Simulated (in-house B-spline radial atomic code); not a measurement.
**Solving the quasi-particle equation for 5f of Hs8+**

Configuration [Rn] 5f14, start HSE06; correlation leaves out the 11 deepest shells. Computed with an all-electron radial atomic-structure program (B-spline basis): all electrons, scalar-relativistic (spin-free one-electron X2C), finite nucleus, each spin shell either full or empty, empty states to l = 9 with an (l + 1/2)⁻⁴ tail; G0W0 by contour deformation at full frequency.

At the mean-field level ε = -150.714 eV the matrix elements are Σx = -75.391 eV, v_xc = -65.112 eV and Σc(ε) = 0.775 eV, and the slope of the correlation self-energy is dΣc/dω = -0.0361. The quasi-particle energy solves E = ε + Σx − v_xc + Σc(E).

(1) What does the linearised equation give?

(2) How does that compare with the full solution and with static screening?

Results:

(1) Z = 1/(1 − dΣc/dω) = 1/1.0361 = 0.9652. The first-order shift is Σx − v_xc + Σc(ε) = -75.391 − (-65.112) + (0.775) = -9.504 eV, so E ≈ ε + Z × shift = -150.714 + 0.9652 × (-9.504) = -159.887 eV.

(2) Solving the equation at full frequency dependence gives E = -159.873 eV, where Σc = 1.120 eV and the weight is 0.962; the linearised value is off by 14 meV. Leaving Z out would give -160.218 eV. Static COHSEX puts -3.769 eV in place of Σc and gives -164.762 eV, 4.89 eV deeper.

Cost: the run behind this took 1.7 s on one thread of Intel Xeon 6975P-C (Granite Rapids). The host was shared, so the time is rough.
